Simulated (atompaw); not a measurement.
# How hard is this Dy (Z = 66) PAW (atompaw) potential?

| Quantity | Value |
| --- | --- |
| Element | dysprosium |
| Generator | atompaw 4.2.0.5 |
| Type | PAW |
| Functional | PBE |
| Relativity | scalar-relativistic |
| Frozen core | [Kr] 4d10 5s2 |
| Valence charge | 18 |
| Reference configuration | 4f10 5p6 5d0 6s1.5 6p0.5 |
| Partial waves | 6s (bound): rc 3.00 bohr; 6s channel at 0.5 Ry: rc 2.95 bohr; 5p (bound): rc 2.00 bohr; 6p (bound): rc 3.00 bohr; 5d (bound, empty): rc 2.65 bohr; 5d channel at 0.2 Ry: rc 3.00 bohr; 4f (bound): rc 1.05 bohr; 4f channel at 3.55 Ry: rc 1.05 bohr |
| Local potential | bessel scheme, radius 2.50 bohr |
| Core correction | smooth core density matched at 2.25 bohr |
| Augmentation charge | gaussian compensation charge, radius 2.45 bohr; PAW radius 3.00 bohr; waves and projectors: custom rrkj gramschmidtortho |

The pseudo-atom Hamiltonian at the reference potential is diagonalised in spherical Bessel functions j_l(qr) that vanish at 20 bohr, with q² up to the cutoff. All-electron valence levels (Ry): 6s -0.3065, 5p -1.9187, 6p -0.1098, 5d -0.1253, 4f -0.2826.

How do the lowest levels (Ry) of each channel move with the cutoff, and are there ghosts?

```json
{"cutoff (Ry)": "8", "s #1": "-0.3064", "p #1": "-1.5132", "p #2": "-0.1097", "d #1": "-0.0821", "f #1": "0.0777", "Σ f·Δε (mRy)": "6036.7"}
{"cutoff (Ry)": "18", "s #1": "-0.3065", "p #1": "-1.9170", "p #2": "-0.1097", "d #1": "-0.1252", "f #1": "0.0777", "Σ f·Δε (mRy)": "3613.9"}
{"cutoff (Ry)": "35", "s #1": "-0.3065", "p #1": "-1.9186", "p #2": "-0.1098", "d #1": "-0.1253", "f #1": "0.0777", "Σ f·Δε (mRy)": "3604.0"}
{"cutoff (Ry)": "55", "s #1": "-0.3065", "p #1": "-1.9186", "p #2": "-0.1098", "d #1": "-0.1253", "f #1": "0.0776", "Σ f·Δε (mRy)": "3602.8"}
{"cutoff (Ry)": "90", "s #1": "-0.3065", "p #1": "-1.9187", "p #2": "-0.1098", "d #1": "-0.1253", "f #1": "-0.1978", "Σ f·Δε (mRy)": "848.3"}
{"cutoff (Ry)": "140", "s #1": "-0.3065", "p #1": "-1.9187", "p #2": "-0.1098", "d #1": "-0.1253", "f #1": "-0.2801", "Σ f·Δε (mRy)": "25.9"}
{"cutoff (Ry)": "230", "s #1": "-0.3065", "p #1": "-1.9187", "p #2": "-0.1098", "d #1": "-0.1253", "f #1": "-0.2824", "Σ f·Δε (mRy)": "2.5"}
{"cutoff (Ry)": "400", "s #1": "-0.3065", "p #1": "-1.9187", "p #2": "-0.1098", "d #1": "-0.1253", "f #1": "-0.2827", "Σ f·Δε (mRy)": "0.0"}
```

Result: no extra level below or beside the all-electron valence levels (s, p, d, f tested); 10 mRy is reached at 180 Ry and 1 mRy at 300 Ry.

Run time: the atompaw run behind this took 13 s of wall time on one thread (processor not recorded).
